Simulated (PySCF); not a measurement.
# MSe for M along the sixth-period p block

CCSD(T) with triple-zeta basis sets in PySCF, for the lowest determinant that a PBE0 search found; no spin–orbit coupling. De refers to high-spin ground-configuration atoms.

```tsv
M	basis	reference, frozen orbitals	state (unpaired electrons)	Re (Å)	ωe (cm⁻¹)	De (eV)
Tl	def2-TZVPP	UHF, 13	doublet (π ↑)	2.716	176	2.71
Pb	def2-TZVPP	RHF, 13	singlet (closed shell)	2.422	284	4.22
At	def2-TZVPP	UHF, 13	doublet (π ↑)	2.555	237	1.91
```

The shortest bond is that of PbSe (2.422 Å), the longest that of TlSe (2.716 Å). PbSe is bound most strongly (4.22 eV) and AtSe least (1.91 eV).

The state changes along the series, so neighbouring rows are not always alike in their bonding.

Correlated steps freeze 13 core orbitals. These are scalar-relativistic numbers at best; spin–orbit coupling would shift them, the dissociation energy most. Where the molecule has an RHF reference, its open-shell atoms are computed with UHF. The CCSD T1 diagnostic is raised in PbSe, a sign that a single reference may not be enough there. States were picked by a PBE0 search and need not be the measured ground states.
